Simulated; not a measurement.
Species: Sg0.5+. Configuration: [Rn] 5f14 6d(3/2: 3.5, 5/2: 0) 7s2 (fractional occupations, a model configuration).

Calculated with a radial shooting solver on a logarithmic mesh with Libxc functionals: Dirac Kohn-Sham, PBE, spin-unpolarised, spherical densities, point nucleus.

Energy parts (eV):
part                       energy
total                 -1110992.89
kinetic                1519846.55
electron-nucleus      -3016457.37
Hartree                 402768.16
exchange-correlation    -17150.23

Orbitals (lengths in bohr, moments of r in powers of bohr; r(90%) holds 90 % of the orbital's charge):
[
 {"orbital": "1s1/2", "occ.": "2", "eigenvalue (eV)": "-165943.8", "r(90%)": "0.0204"},
 {"orbital": "2s1/2", "occ.": "2", "eigenvalue (eV)": "-32838.88", "r(90%)": "0.0715"},
 {"orbital": "2p1/2", "occ.": "2", "eigenvalue (eV)": "-31764.49", "r(90%)": "0.0610"},
 {"orbital": "2p3/2", "occ.": "4", "eigenvalue (eV)": "-23768.03", "r(90%)": "0.0775"},
 {"orbital": "3s1/2", "occ.": "2", "eigenvalue (eV)": "-8651.412", "r(90%)": "0.174"},
 {"orbital": "3p1/2", "occ.": "2", "eigenvalue (eV)": "-8171.714", "r(90%)": "0.167"},
 {"orbital": "3p3/2", "occ.": "4", "eigenvalue (eV)": "-6261.840", "r(90%)": "0.197"},
 {"orbital": "3d3/2", "occ.": "4", "eigenvalue (eV)": "-5563.685", "r(90%)": "0.175"},
 {"orbital": "3d5/2", "occ.": "6", "eigenvalue (eV)": "-5216.977", "r(90%)": "0.183"},
 {"orbital": "4s1/2", "occ.": "2", "eigenvalue (eV)": "-2388.291", "r(90%)": "0.361"},
 {"orbital": "4p1/2", "occ.": "2", "eigenvalue (eV)": "-2165.319", "r(90%)": "0.361"},
 {"orbital": "4p3/2", "occ.": "4", "eigenvalue (eV)": "-1633.476", "r(90%)": "0.418"},
 {"orbital": "4d3/2", "occ.": "4", "eigenvalue (eV)": "-1299.798", "r(90%)": "0.417"},
 {"orbital": "4d5/2", "occ.": "6", "eigenvalue (eV)": "-1209.538", "r(90%)": "0.432"},
 {"orbital": "4f5/2", "occ.": "6", "eigenvalue (eV)": "-770.2557", "r(90%)": "0.418"},
 {"orbital": "4f7/2", "occ.": "8", "eigenvalue (eV)": "-744.3580", "r(90%)": "0.426"},
 {"orbital": "5s1/2", "occ.": "2", "eigenvalue (eV)": "-581.3965", "r(90%)": "0.712"},
 {"orbital": "5p1/2", "occ.": "2", "eigenvalue (eV)": "-486.7352", "r(90%)": "0.735"},
 {"orbital": "5p3/2", "occ.": "4", "eigenvalue (eV)": "-341.8140", "r(90%)": "0.854"},
 {"orbital": "5d3/2", "occ.": "4", "eigenvalue (eV)": "-207.8458", "r(90%)": "0.936"},
 {"orbital": "5d5/2", "occ.": "6", "eigenvalue (eV)": "-186.8822", "r(90%)": "0.976"},
 {"orbital": "6s1/2", "occ.": "2", "eigenvalue (eV)": "-93.8934", "r(90%)": "1.53"},
 {"orbital": "6p1/2", "occ.": "2", "eigenvalue (eV)": "-63.5457", "r(90%)": "1.70"},
 {"orbital": "6p3/2", "occ.": "4", "eigenvalue (eV)": "-38.4619", "r(90%)": "2.09"},
 {"orbital": "5f5/2", "occ.": "6", "eigenvalue (eV)": "-34.5858", "r(90%)": "1.32"},
 {"orbital": "5f7/2", "occ.": "8", "eigenvalue (eV)": "-30.8941", "r(90%)": "1.36"},
 {"orbital": "7s1/2", "occ.": "2", "eigenvalue (eV)": "-10.1314", "r(90%)": "4.25"},
 {"orbital": "6d3/2", "occ.": "3.5", "eigenvalue (eV)": "-7.9564", "r(90%)": "3.40"},
 {"orbital": "6d5/2", "occ.": "0", "eigenvalue (eV)": "-6.5283", "r(90%)": "3.74"}
]

The highest occupied level is 6d3/2 at -7.956 eV. Summed over all electrons, <r^2> = 77.55 bohr^2, which gives a Langevin (diamagnetic) susceptibility term of -61.4 x 10^-6 cm^3/mol. The density falls to 0.001 e/bohr^3 at r = 4.60 bohr.

Run time: the run behind this took 0.23 s of wall time on one thread (processor not recorded).
